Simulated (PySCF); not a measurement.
C6H6N (doublet state).
Numbering: `[CH2:1]=[N:2][C:3]1[CH:4]=[CH:5][CH:6]=[CH:7]1` (hydrogens: H8, H9 on C1; H10 on C4; H11 on C5; H12 on C6; H13 on C7)

Geometry (GFN2-xTB, Å), atoms numbered from 1 in this order:
```
atom  x, y, z in Å
C1     2.1699   -0.8921   -1.1718
N2     1.4157    0.0661   -0.8560
C3     0.2944    0.1753   -0.1688
C4    -0.8691   -0.6660   -0.2570
C5    -1.8237   -0.1258    0.5454
C6    -1.2970    1.0773    1.1514
C7    -0.0278    1.2680    0.7079
H8     2.1244   -1.8788   -0.7129
H9     2.9381   -0.7180   -1.9108
H10   -0.9310   -1.5496   -0.8642
H11   -2.8085   -0.5181    0.7218
H12   -1.8408    1.7036    1.8342
H13    0.6509    2.0585    0.9629
```

The hyperfine couplings belong to this conformer and change with its torsions.

Method: PySCF, UKS B3LYP, pcH-1 on C H N, non-relativistic, mean-field spin-orbit, GIAO. The structure is a single GFN2-xTB conformer in the gas phase; no vibrational or solvent corrections. The geometry wasn't refined by DFT: couplings that depend on bond lengths, twists or pyramidal angles can differ widely from those at the functional's own minimum. The frame is twisted about the N2–C3 bond at this geometry (dihedral C1–N2–C3–C4 = -45°); couplings at other torsion angles weren't computed. The SCF solution wasn't tested for stability.

Question: What is the g tensor, term by term?

Answer: 
```
                    Δg (ppm)     1     2     3
relativistic mass correction  -158  -158  -158
            gauge correction    43    24   -17
   orbital Zeeman/spin–orbit  -549   126   878
                       total  -664    -9   703
```

So g = 2.00166, 2.00231, 2.00302 and g_iso = 2.00233; the tensor is rhombic: the two nearest values differ by 48 % of g3 − g1. 

Question: At 9.476 GHz, how far is the centre of the isotropic spectrum from where a free electron (g = 2.002319) resonates?

Answer: B = hν/(g μB) with μB/h = 13.99624 MHz/mT gives 338.13 mT for the free electron and 338.13 mT at g_iso, the same within 0.01 mT.

Question: How much does each term add to the isotropic shift?

Answer: The mass correction -158, the orbital-Zeeman/spin–orbit term 152 and the gauge correction 17 ppm, for a total of 10 ppm. The mass correction is the same along every axis, so the anisotropy comes from the other two: their spans along these axes are 60 (gauge) and 1427 ppm (orbital Zeeman/spin–orbit).

Question: In a frozen sample, at which fields do the three g values resonate at 9.5, 34, 94 and 263 GHz (hyperfine left aside), and which band first spreads them over more than twice a line width of 0.5 mT?

Answer: 
```tsv
band	GHz	B(g3) mT	B(g2) mT	B(g1) mT	spread mT
X	9.5	338.86	338.99	339.10	0.23
Q	34.0	1212.78	1213.21	1213.61	0.83
W	94.0	3352.98	3354.17	3355.27	2.29
J	263.0	9381.20	9384.53	9387.61	6.40
```

The spread grows in proportion to the frequency. W band is the first where it exceeds 1.0 mT.

The largest Mulliken spin populations are on C3 (+0.40), C5 (+0.26), C6 (+0.19) and C1 (+0.18). Four atoms exceed +0.15. The positive populations add up to 1.13 and the negative ones to -0.13, together 2S = 1.

The HOMO–LUMO gaps are 4.04 eV among the α and 2.60 eV among the β orbitals.

The PySCF run behind this (13 atoms in its input) took 48 s on one thread of Arm Neoverse V2, with a peak memory of 0.92 GiB. The host was shared with other jobs, which can slow a run.
